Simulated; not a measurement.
## Telling isomers of CH4OSiTe apart by their spectra

These gas-phase data were calculated for one isomer of CH4OSiTe at PBE-D3(BJ)/def2-SVP (harmonic, unscaled wavenumbers; equilibrium rotational constants with average atomic masses):

| Quantity | Value |
| --- | --- |
| rotational constants | 25.01, 0.9878, 0.9562 GHz |
| all wavenumbers above 1500 cm⁻¹ | 3053, 3030, 2937, 2121 |
| dipole moment | 3.59 D (PBE0/def2-TZVPD) |

Candidates:

(1) `CO[SiH]=[Te]`, a singlet
(2) `C[Si](O)=[Te]`, a singlet

Which structure fits?

Candidate (1). No mode falls between 3300 and 4000 cm⁻¹, where the O–H stretch of (2) would stand.

The same quantities for all candidates:

```
     rotational constants (GHz)  wavenumbers above 1500 cm⁻¹  dipole (D)  E above the lowest, PBE-D3(BJ)/def2-SVP (kcal/mol)
(1)       25.01, 0.9878, 0.9562       3053, 3030, 2937, 2121        3.59                                                20.0
(2)         7.073, 1.396, 1.175       3716, 3103, 3063, 2970        4.56                                                 0.0
```

Each candidate is one conformer. Atoms past krypton carry core potentials. Programs: an electronic-structure code.

Cost: 6 timed runs behind this (inputs of 8 atoms) took 7.8 to 42 s of wall time each (median 21 s), on one thread of Intel Xeon 6975P-C (Granite Rapids). Launch command: `dft run input.yaml --threads 1 --pin off --max-ram 2610MiB --events-out events.jsonl --progress --plain --runs-dir runs`. The hosts were shared, so the times are rough. The program was a development build.
